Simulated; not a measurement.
Reactions of C3H8Ge (`CC=[CH][GeH3]`).

Computed with an electronic-structure code on PBE0-D4/def2-TZVP structures; ΔE is electronic, products minus reactants. CCSD(T)/CBS adds triple-zeta CCSD(T) − MP2 to the extrapolated MP2 energy (def2 sets, frozen cores). This one scheme is used for every species, atoms too. For atomizations the MP2-based limit and the directly extrapolated one differ by several kJ/mol either way, and by 10 to 25 for some Ge, Se and Sn compounds, so smaller differences from it don't rank the levels. Double bonds are as drawn, so ΔE can hold a change between cis and trans. No spin–orbit coupling; open shells (•) take unrestricted orbitals. Spin–orbit coupling would lower the free atoms: a little for C; clearly for Ge. For Ge outer-core shells are correlated without core-valence functions, so the limit isn't a true one: a few kJ/mol of doubt a bond, and 10 to 20 or more in all where bonds break to atoms. Scalar relativity is left out up to krypton. Each species was taken in one conformer, which may not be the lowest.

**Question.** Order these by ΔE at CCSD(T)/CBS, lowest first. (Estimate.)
A. `C/C=[CH]/[GeH3]` + `O[SiH2]O` → `O[SiH2][O][GeH3]` + `C=CC`
B. `C/C=[CH]/[GeH3]` + `[BH2][AlH2]` → `[AlH2][BH][GeH3]` + `C=CC`
C. `C/C=[CH]/[GeH3]` + `[F][GeH]([F])[Cl]` → `[F][GeH]([Cl])[GeH3]` + `C/C=C\F`
D. `C/C=[CH]/[GeH3]` → `C=C[CH2][GeH3]`
E. `C/C=[CH]/[GeH3]` → 3 C• + Ge• + 8 H•
F. `C/C=[CH]/[GeH3]` + `CF` → `C/C=C/CF` + GeH₄

**Answer.** A (-44.8 kJ/mol), B (-16.2 kJ/mol), D (+2.8 kJ/mol), F (+13.5 kJ/mol), C (+97.7 kJ/mol), E (+4359.5 kJ/mol).

Largest T1 diagnostic: 0.013, for `[AlH2][BH][GeH3]`.

Wall-clock times of runs on species here (5 to 12 atoms): PBE0-D4/def2-TZVP relaxation (13 runs), 2.5 to 62 s each; PBE0-D4/def2-TZVP vibrational analysis (12 runs), 7.5 s to 2.7 min each. They ran on 2 to 4 threads of various Arm Neoverse and Intel Xeon processors (where recorded). Some hosts were shared, and the program was a development build.
